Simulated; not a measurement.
`BB[CH2][InH2]` + ethanol → `CC[O][InH2]` + `BBC` at 700 K and 1 bar (ligand exchange at the In–C bond).

Calculated with an electronic-structure code (gas phase, PBE0-D4/def2-TZVP geometries, no zero-point term in ΔE). CCSD(T)/CBS adds triple-zeta CCSD(T) − MP2 to the extrapolated MP2 energy (def2 sets, frozen cores). Elements past krypton have def2 core potentials. For In outer-core shells are correlated without core-valence functions, which leaves a few kJ/mol of doubt a bond. Each species was taken in one conformer, which may not be the lowest.

```json
{"species": "`BB[CH2][InH2]`", "CCSD(T)/CBS energy (Eh)": "-281.60052", "H − E (kJ/mol)": "269.0", "S (J/(mol·K))": "478.0"}
{"species": "`CCO`", "CCSD(T)/CBS energy (Eh)": "-154.88256", "H − E (kJ/mol)": "262.0", "S (J/(mol·K))": "346.5"}
{"species": "`CC[O][InH2]`", "CCSD(T)/CBS energy (Eh)": "-345.28422", "H − E (kJ/mol)": "289.5", "S (J/(mol·K))": "465.1"}
{"species": "`BBC`", "CCSD(T)/CBS energy (Eh)": "-91.20122", "H − E (kJ/mol)": "237.7", "S (J/(mol·K))": "381.9"}
```

H − E and S are ideal-gas, rigid-rotor, harmonic terms from PBE0-D4/def2-TZVP, for one conformer and one mirror image of each species. 1 Eh = 2625.50 kJ/mol, R = 8.31446 J/(mol·K).

Q: By hand: ΔE, ΔH, ΔS and ΔG.

A: ΔE = (-345.28422) + (-91.20122) − (-281.60052) − (-154.88256) = -0.00236 Eh = -6.2 kJ/mol. Δ(H − E) = 289.5 + 237.7 − 269.0 − 262.0 = -3.8, so ΔH = -10.0 kJ/mol. ΔS = 465.1 + 381.9 − 478.0 − 346.5 = 22.5 J/(mol·K). ΔG = -10.0 − 700 × (22.5)/1000 = -25.8 kJ/mol.

Q: By hand: the equilibrium constant, and the temperature at which ΔG would vanish if ΔH and ΔS stayed fixed.

A: log₁₀ K = −ΔG/(RT ln 10) = 1.9. ΔH and −TΔS have one sign here, so there is no such temperature.

TΔS isn't small against ΔH here. A doubt of 5 kJ/mol in ΔE shifts log₁₀ K by 0.4 here. Other conformers and mirror images would add mixing entropy, several J/(mol·K) or more a flexible species. Modes under 60 cm⁻¹, often nearly free rotors, make the harmonic entropy too high. These are equilibria of isolated gas molecules and say nothing of rates. Largest T1 diagnostic: 0.016 (customary marks: 0.02 for closed shells, 0.045 for open ones).

Wall-clock times of runs on species here (9 to 11 atoms): PBE0-D4/def2-TZVP relaxation (4 runs), 13 to 99 s each; PBE0-D4/def2-TZVP vibrational analysis (4 runs), 63 s to 5.3 min each. They ran on 2 to 4 threads of Arm Neoverse V1 or Arm Neoverse V2 (where recorded). Some hosts were shared, and the program was a development build.
